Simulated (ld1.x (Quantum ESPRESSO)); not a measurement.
# Pseudopotential generation for In (Z = 49): RRKJ, LDA (PZ), scalar-relativistic.

The input file (ld1.x (Quantum ESPRESSO) 7.5):

```
&input
   title='In', zed=49., rel=1, dft='PZ', iswitch=3,
   config='[Kr] 4d10 5s2 5p0',
   nld=3, rlderiv=2.70, eminld=-4.0, emaxld=5.0, deld=0.02
 /
 &inputp
   pseudotype=2, tm=.false., rho0=0.001, lloc=1,
   nlcc=.true., new_core_ps=.true., rcore=0.95,
   file_pseudopw='In.UPF', file_wfcaegen='ae.wfc', file_wfcncgen='nc.wfc', file_beta='beta', file_chi='chi'
 /
3
5S  1  0   2.00   0.00  2.25  2.25  0.0
4D  3  2  10.00   0.00  1.30  1.30  0.0
5P  2  1   0.00   0.00  2.50  2.50  0.0
 &test
   configts(1)='4d10 5s2 5p0'
 /
```

Command:

```bash
ld1.x < In.in > In.out
```

Output (shortened: banner, matrices, multipoles, cross overlaps and the repeated all-electron block are left out):

```
Program LD1 v.7.5
     --------------------------- All-electron run ----------------------------

     In
     scalar relativistic calculation

     atomic number is 49.00
     dft =PZ   lsd =0 sic =0 latt =0  beta=0.20 tr2=1.0E-14
     Exchange-correlation= PZ
                           (   1   1   0   0   0   0   0)
     mesh =1241 r(mesh) = 100.30140 a.u. xmin = -7.00 dx = 0.01250
     1 Ry =  13.60569312 eV, c = 137.03599908

     n l     nl                  e(Ry)          e(Ha)          e(eV)
     1 0     1S 1( 2.00)     -2038.0268     -1019.0134    -27728.7679
     2 0     2S 1( 2.00)      -305.6912      -152.8456     -4159.1404
     2 1     2P 1( 6.00)      -274.6030      -137.3015     -3736.1645
     3 0     3S 1( 2.00)       -58.4185       -29.2093      -794.8246
     3 1     3P 1( 6.00)       -48.2372       -24.1186      -656.2999
     4 0     4S 1( 2.00)        -9.3361        -4.6681      -127.0246
     4 1     4P 1( 6.00)        -6.2923        -3.1462       -85.6116
     3 2     3D 1(10.00)       -32.3814       -16.1907      -440.5708
     4 2     4D 1(10.00)        -1.9295        -0.9648       -26.2523
     5 0     5S 1( 2.00)        -1.1251        -0.5626       -15.3080
     5 1     5P 1( 0.00)        -0.6393        -0.3196        -8.6980

     final scf error:  6.8E-15 reached in  22 iterations

     Etot =  -11752.480021 Ry,   -5876.240011 Ha, -159900.636601 eV

     Ekin =   12246.659722 Ry,    6123.329861 Ha,  166624.293958 eV
     Encl =  -28400.867477 Ry,  -14200.433738 Ha, -386413.487316 eV
     Eh   =    4709.877945 Ry,    2354.938972 Ha,   64081.153963 eV
     Exc  =    -308.150211 Ry,    -154.075105 Ha,   -4192.597206 eV

     normalization and overlap integrals

     s(1S/1S) =  1.000000  <r> =   0.0297  <r2> =    0.0012  r(max) =   0.0192
     s(2S/2S) =  1.000000  <r> =   0.1286  <r2> =    0.0195  r(max) =   0.1090
     s(2P/2P) =  1.000000  <r> =   0.1122  <r2> =    0.0154  r(max) =   0.0870
     s(3S/3S) =  1.000000  <r> =   0.3492  <r2> =    0.1395  r(max) =   0.3153
     s(3P/3P) =  1.000000  <r> =   0.3476  <r2> =    0.1402  r(max) =   0.3075
     s(4S/4S) =  1.000000  <r> =   0.8476  <r2> =    0.8141  r(max) =   0.7658
     s(4P/4P) =  1.000000  <r> =   0.9216  <r2> =    0.9729  r(max) =   0.8152
     s(3D/3D) =  1.000000  <r> =   0.3246  <r2> =    0.1252  r(max) =   0.2581
     s(4D/4D) =  1.000000  <r> =   1.1805  <r2> =    1.6727  r(max) =   0.9354
     s(5S/5S) =  1.000000  <r> =   2.4645  <r2> =    6.8948  r(max) =   2.1079
     s(5P/5P) =  1.000000  <r> =   3.1314  <r2> =   11.2220  r(max) =   2.6069

     ------------------------ End of All-electron run ------------------------

     --------------------- Generating NC pseudopotential ---------------------

      Generating local pot.: lloc=1, matching radius rcloc =   2.5000

      Computing core charge for nlcc:

       r > 0.96 : true rho core
      Core charge pseudized with two Bessel functions
      Integrated core pseudo-charge :  12.02

      Wfc   5S  rcut= 2.244  Estimated cut-off energy=        9.04 Ry
      Using 4 Bessel functions for this wfc, rho(0) = 0.001
      This function has    0 nodes for 0 < r <    2.244

      Wfc   4D  rcut= 1.295  Estimated cut-off energy=      139.52 Ry
      This function has    0 nodes for 0 < r <    1.295

     ------------------- End of pseudopotential generation -------------------

     Computing logarithmic derivative in   2.68975
     Computing logarithmic derivative in   2.68975
     Computing the partial wave expansion
     R is outside the sphere for l=    0 j= 0.00
       no projector for channel:   1
     R is outside the sphere for l=    2 j= 0.00

     ---------------------- Testing the pseudopotential ----------------------

     In
     scalar relativistic calculation

     atomic number is 49.00   valence charge is 13.00
     dft =PZ   lsd =0 sic =0 latt =0  beta=0.20 tr2=1.0E-14
     mesh =1241 r(mesh) = 100.30140 xmin = -7.00 dx = 0.01250

     n l     nl             e AE (Ry)        e PS (Ry)    De AE-PS (Ry)
     3 2     4D   1(10.00)       -1.92951       -1.92951        0.00000
     1 0     5S   1( 2.00)       -1.12511       -1.12512        0.00000
     2 1     5P   1( 0.00)       -0.63929       -0.63929        0.00000

     eps = 1.1E-15  iter =  3

     Etot =  -11752.480021 Ry,   -5876.240011 Ha, -159900.636601 eV
     Etotps =  -138.328123 Ry,     -69.164062 Ha,   -1882.049996 eV

     Ekin =      88.980432 Ry,      44.490216 Ha,    1210.640453 eV
     Encl =    -176.653139 Ry,     -88.326570 Ha,   -2403.488400 eV
     Ehrt =      95.250773 Ry,      47.625386 Ha,    1295.952781 eV
     Ecxc =     -44.510513 Ry,     -22.255257 Ha,    -605.596386 eV
     (Ecc =     -23.850861 Ry,     -11.925431 Ha,    -324.507498 eV)
     Epseu=    -101.395675 Ry,     -50.697838 Ha,   -1379.558443 eV

     ---------------------- End of pseudopotential test ----------------------
```

Generation and configuration tests took about 2.7 s on one core of a shared server CPU.
